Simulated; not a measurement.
Reaction (substitution at a C–C bond): `CCB(S)O[SiH3]` + `OBCCl` → `COBCCl` + `CB(S)O[SiH3]`

Computed with an electronic-structure code on PBE0-D4/def2-TZVP structures; ΔE is electronic, products minus reactants. CBS: MP2 limit from def2 TZ/QZ plus the TZ coupled-cluster correction, frozen cores. Functionals use def2-TZVPP. B3LYP here is the variant with VWN-RPA as its local correlation; programs differ in this. Each species was taken in one conformer, which may not be the lowest.

**Question.** Is it downhill or uphill in electronic energy at CCSD(T)/CBS, and by how much? (Estimate.)

**Answer.** The calculation gave: Uphill: ΔE = +0.58 eV.

**Question.** What do these levels give: PBE-D4, B3LYP-D4, PBE, r2SCAN, MP2/def2-TZVPP, CCSD/CBS(def2)? (Best estimate.)

**Answer.** The program gave: PBE-D4 0.55, B3LYP-D4 0.49, PBE 0.52, r2SCAN 0.55, MP2/def2-TZVPP 0.61, CCSD/CBS(def2) 0.57 eV.

Largest T1 diagnostic among the species: 0.012.

The D4 term adds +0.04 eV with B3LYP and +0.02 eV with PBE0; it sums over pairs of atoms, weighted by their polarisabilities, and B3LYP, whose exchange is more repulsive, gets the larger term. In def2-TZVPP, CCSD(T) changes the Hartree–Fock value by +0.14 eV (the triples alone add +0.01 eV) and MP2 changes it by +0.20 eV.

Wall times of runs on species here (8 to 15 atoms): PBE0-D4/def2-TZVPP single point (4 runs), 2 to 3.9 s each on 2 to 4 threads, plus one NVIDIA H100 GPU for one of the runs; PBE0-D4/def2-TZVP vibrational analysis (2 runs), 95 s to 3.1 min each on 2 to 4 threads. They ran on various AMD EPYC and Arm Neoverse processors. The hosts and some GPUs were shared, and the program was a development build.
